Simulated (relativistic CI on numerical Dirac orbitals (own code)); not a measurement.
**The 3-electron sequence from Bi⁸⁰⁺ to No⁹⁹⁺**

Computed by Dirac-Coulomb-Breit CI, orbitals from a KLI potential per configuration, QED by a radiative potential, unscaled Slater integrals (own radial code, finite nucleus).

Configuration list (outside the closed core 1s2): 2s, 2p, 3s, 3p, 3d. Levels of other configurations are missing.

Energies above each ion's lowest level, in eV. Levels are followed by their leading LS label, which can pass from one level to another where the coupling changes.

| Ion | 2s ²S1/2 | 2p ²P°1/2 | 2p ²P°3/2 | 3s ²S1/2 | 3p ²P°1/2 | 3p ²P°3/2 | 3d ²D3/2 |
| --- | --- | --- | --- | --- | --- | --- | --- |
| Bi⁸⁰⁺ | 0 | 237.5 | 2791.7 | 14595 | 14658 | 15421 | 15433 |
| At⁸²⁺ | 0 | 248 | 3105.7 | 15456 | 15522 | 16376 | 16387 |
| Rn⁸³⁺ | 0 | 252.73 | 3273.4 | 15901 | 15968 | 16870 | 16882 |
| Fr⁸⁴⁺ | 0 | 258.1 | 3449.9 | 16356 | 16424 | 17377 | 17389 |
| Ra⁸⁵⁺ | 0 | 263.39 | 3634.8 | 16821 | 16890 | 17897 | 17909 |
| Ac⁸⁶⁺ | 0 | 269.13 | 3828.9 | 17296 | 17366 | 18430 | 18442 |
| Th⁸⁷⁺ | 0 | 273.91 | 4031.3 | 17782 | 17853 | 18976 | 18987 |
| Pa⁸⁸⁺ | 0 | 279.95 | 4244.6 | 18279 | 18352 | 19537 | 19548 |
| Cm⁹³⁺ | 0 | 305.59 | 5468.9 | 20941 | 21019 | 22563 | 22573 |
| Bk⁹⁴⁺ | 0 | 310.55 | 5750 | 21512 | 21590 | 23217 | 23227 |
| Cf⁹⁵⁺ | 0 | 314.9 | 6043.9 | 22096 | 22175 | 23889 | 23898 |
| Es⁹⁶⁺ | 0 | 319.25 | 6352.1 | 22694 | 22774 | 24579 | 24588 |
| Fm⁹⁷⁺ | 0 | 322.78 | 6674.4 | 23307 | 23387 | 25288 | 25296 |
| Md⁹⁸⁺ | 0 | 326.31 | 7012.5 | 23935 | 24016 | 26016 | 26025 |
| No⁹⁹⁺ | 0 | 329.33 | 7366.8 | 24579 | 24660 | 26765 | 26774 |

The lowest level keeps the configuration 2s and J = 1/2 throughout.

Between Z = 99 and 102 the energy of 2p ²P°1/2 follows a local power law Z^1.0. For orientation: electrostatic splittings inside a shell grow about linearly with the screened charge, excitations that change n as its square, and fine structure as its fourth power; written in Z itself the exponents are larger, since the screened charge grows faster in proportion.

Time and hardware: 15 timed runs behind this needed 0.07 to 0.1 s of wall time each (median 0.08 s), on one thread (processor not recorded).
